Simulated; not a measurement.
`[AlH2][CH]1O[SiH2]1` + HBr → `BrC1O[SiH2]1` + `[AlH3]` at 600 K and 1 bar (substitution at a C–Al bond).

Program: an electronic-structure code. Geometries: PBE0-D4/def2-TZVP. ΔE: electronic, gas phase. CCSD(T)/CBS is the MP2 limit (def2-TZVPP, def2-QZVPP) plus CCSD(T) − MP2 in def2-TZVPP, frozen cores. This one scheme is used for every species. For Br outer-core shells are correlated without core-valence functions, which leaves a few kJ/mol of doubt a bond. Scalar relativity is left out up to krypton.

```json
{"species": "`[AlH2][CH]1O[SiH2]1`", "CCSD(T)/CBS energy (Eh)": "-647.28064", "H − E (kJ/mol)": "187.5", "S (J/(mol·K))": "409.5"}
{"species": "HBr", "CCSD(T)/CBS energy (Eh)": "-2573.91920", "H − E (kJ/mol)": "33.5", "S (J/(mol·K))": "219.1"}
{"species": "`BrC1O[SiH2]1`", "CCSD(T)/CBS energy (Eh)": "-2977.39659", "H − E (kJ/mol)": "143.0", "S (J/(mol·K))": "374.5"}
{"species": "`[AlH3]`", "CCSD(T)/CBS energy (Eh)": "-243.78045", "H − E (kJ/mol)": "74.2", "S (J/(mol·K))": "242.3"}
```

H − E and S are ideal-gas, rigid-rotor, harmonic terms from PBE0-D4/def2-TZVP, for one conformer and one mirror image of each species. 1 Eh = 2625.50 kJ/mol, R = 8.31446 J/(mol·K).

Problem. By hand: ΔE, ΔH, ΔS and ΔG.

Solution. ΔE = (-2977.39659) + (-243.78045) − (-647.28064) − (-2573.91920) = 0.02280 Eh = 59.9 kJ/mol. Δ(H − E) = 143.0 + 74.2 − 187.5 − 33.5 = -3.8, so ΔH = 56.1 kJ/mol. ΔS = 374.5 + 242.3 − 409.5 − 219.1 = -11.8 J/(mol·K). ΔG = 56.1 − 600 × (-11.8)/1000 = 63.2 kJ/mol.

Problem. By hand: the equilibrium constant, and the temperature at which ΔG would vanish if ΔH and ΔS stayed fixed.

Solution. log₁₀ K = −ΔG/(RT ln 10) = -5.5. ΔH and −TΔS have one sign here, so there is no such temperature.

The number of gas molecules stays the same, so ΔS is small and ΔH decides. A doubt of 5 kJ/mol in ΔE shifts log₁₀ K by 0.4 here. Other conformers and mirror images would add mixing entropy, several J/(mol·K) or more a flexible species. These are equilibria of isolated gas molecules and say nothing of rates. Largest T1 diagnostic: 0.014 (customary marks: 0.02 for closed shells, 0.045 for open ones).

ΔS is within the doubt of such terms, so its sign, and with it that verdict, could turn.

Wall times of runs on species here (2 to 9 atoms): PBE0-D4/def2-TZVPP single point (4 runs), 0.35 to 3.8 s each; CCSD(T)/def2-QZVPP single point (2 runs), 4.9 to 6.5 s each; PBE0-D4/def2-TZVP relaxation (4 runs), 1.1 to 43 s each; MP2/def2-QZVPP single point (2 runs), 17 to 23 s each; CCSD(T)/def2-TZVPP single point (4 runs), 0.85 to 87 s each; PBE0-D4/def2-TZVP vibrational analysis (4 runs), 3.5 s to 2.5 min each. They ran on 2 threads of various AMD EPYC and Arm Neoverse processors (where recorded). Some hosts were shared with other jobs. The program was a development build.
